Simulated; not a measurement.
`[BH2][Al]([NH2])[NH2]` + `CB(Cl)O[SiH3]` → `BB(C)Cl` + `[NH2][Al]([NH2])[O][SiH3]`  (redistribution)

Isolated molecules relaxed with PBE0-D4/def2-TZVP; ΔE leaves out vibrations. CBS: MP2 limit from def2 TZ/QZ plus the TZ coupled-cluster correction, frozen cores. Functionals use def2-TZVPP. B3LYP here is the variant with VWN-RPA as its local correlation; programs differ in this. HSE06 is defined as in plane-wave codes. Each species was taken in one conformer, which may not be the lowest.

`[BH2][Al]([NH2])[NH2]`:

```xyz
10

B     0.241    0.781    1.847
Al   -0.013   -0.042   -0.100
N    -0.402    0.999   -1.485
N     0.159   -1.787   -0.380
H     0.813    1.817    2.047
H    -0.176    0.249    2.839
H    -0.647    0.695   -2.413
H    -0.411    2.005   -1.440
H     0.270   -2.462    0.359
H     0.166   -2.253   -1.273
```

`CB(Cl)O[SiH3]`:

Cartesian coordinates in Å:
```
C 1.938 0.741 0.093
B 0.416 0.511 -0.139
Cl -0.549 1.799 -0.924
O -0.216 -0.617 0.226
Si -1.803 -1.103 0.098
H 2.099 1.631 0.710
H 2.415 -0.113 0.574
H 2.443 0.941 -0.857
H -1.855 -2.458 0.692
H -2.681 -0.179 0.854
H -2.207 -1.152 -1.327
```

`BB(C)Cl`:

Z-matrix (Å, degrees):
```
C
B 1 1.555
H 1 1.093 2 112.7
H 1 1.099 2 106.8 3 116.6
H 1 1.092 2 113.8 3 -125.7
Cl 2 1.778 1 118.5 3 -34.3
B 2 1.658 1 131.1 3 148.0
H 7 1.199 2 121.3 1 -94.1
H 7 1.198 2 121.9 1 89.1
```

`[NH2][Al]([NH2])[O][SiH3]`:

Cartesian coordinates in Å:
```
N 0.007 -2.151 -0.815
Al -0.461 -0.714 0.091
N -1.850 -0.701 1.175
O 0.450 0.693 -0.084
Si 1.320 2.042 -0.257
H -0.463 -3.040 -0.788
H 0.793 -2.189 -1.441
H -2.461 -1.480 1.354
H -2.144 0.103 1.703
H 1.838 2.158 -1.648
H 0.490 3.244 0.034
H 2.481 2.037 0.676
```

```tsv
level	ΔE (kcal/mol)	difference from CCSD(T)/CBS
LDA (SPW92)	-6.7	2.4
PBE-D4	-7.6	1.5
revPBE-D4	-7.6	1.5
BLYP-D4	-9.2	-0.1
r2SCAN-D4	-10.3	-1.2
PBE0-D4	-8.4	0.7
B3LYP-D4	-9.9	-0.8
r2SCANh-D4	-10.4	-1.3
r2SCAN0-D4	-10.4	-1.3
HSE06-D4	-8.4	0.7
BHLYP-D4	-10.7	-1.6
CAM-B3LYP-D4	-10.0	-0.9
ωB97X-V	-8.9	0.2
ωB97M-V	-8.7	0.4
B2PLYP	-10.2	-1.1
PBE-QIDH	-9.3	-0.2
PBE	-7.8	1.3
BLYP	-9.8	-0.7
r2SCAN	-10.4	-1.3
B3LYP	-10.3	-1.2
r2SCANh	-10.4	-1.3
r2SCAN0	-10.5	-1.4
BHLYP	-11.0	-1.9
CAM-B3LYP	-10.2	-1.1
LC-ωPBE	-9.5	-0.4
RPA@PBE/def2-TZVPP	-7.5	1.6
HF/def2-SVP	-7.9	1.2
MP2/def2-SVP	-5.3	3.8
CCSD/def2-SVP	-4.9	4.2
CCSD(T)/def2-SVP	-4.1	5.0
HF/def2-TZVPP	-11.2	-2.1
MP2/def2-TZVPP	-9.8	-0.7
SCS-MP2/def2-TZVPP	-9.9	-0.8
CCSD/def2-TZVPP	-9.2	-0.1
HF/def2-QZVPP	-11.5	-2.4
MP2/def2-QZVPP	-10.2	-1.1
SCS-MP2/def2-QZVPP	-10.3	-1.2
HF/CBS(def2)	-11.5	-2.4
MP2/CBS(def2)	-10.4	-1.3
CCSD/CBS(def2)	-9.8	-0.7
CCSD(T)/CBS	-9.1	0
```

Largest T1 diagnostic among the species: 0.012.

Leaving LDA and LC-ωPBE aside and taking each functional with its dispersion term where it has one, the values, not all of them listed here, spread over 3.3 kcal/mol, from B97M-V to PBE-D4. LDA lies +1.2 kcal/mol from PBE without D4. From BLYP to BHLYP (50 % exact exchange), in def2-TZVPP and without D4, ΔE moves by −1.1 kcal/mol.

CCSD(T)/CBS has its own doubt, a few kJ/mol and more with outer-core shells, so smaller differences from it don't rank the levels.

Wall-clock times of runs on species here (9 to 12 atoms): revPBE-D4/def2-TZVPP single point (4 runs), 2.4 to 2.6 s each; PBE0-D4/def2-TZVPP single point (4 runs), 3.1 to 3.8 s each; CCSD(T)/def2-SVP single point (4 runs), 2.9 to 6.5 s each; r2SCAN0-D4/def2-TZVPP single point (4 runs), 5.5 to 7.5 s each; wB97M-V/def2-TZVPP single point (4 runs), 13 to 15 s each; PBE0-D4/def2-TZVP vibrational analysis (4 runs), 2.1 to 2.8 min each. They ran on 2 to 4 threads of Arm Neoverse V1 or Arm Neoverse V2 (where recorded). Some hosts were shared, so the times are rough. The program was a development build.
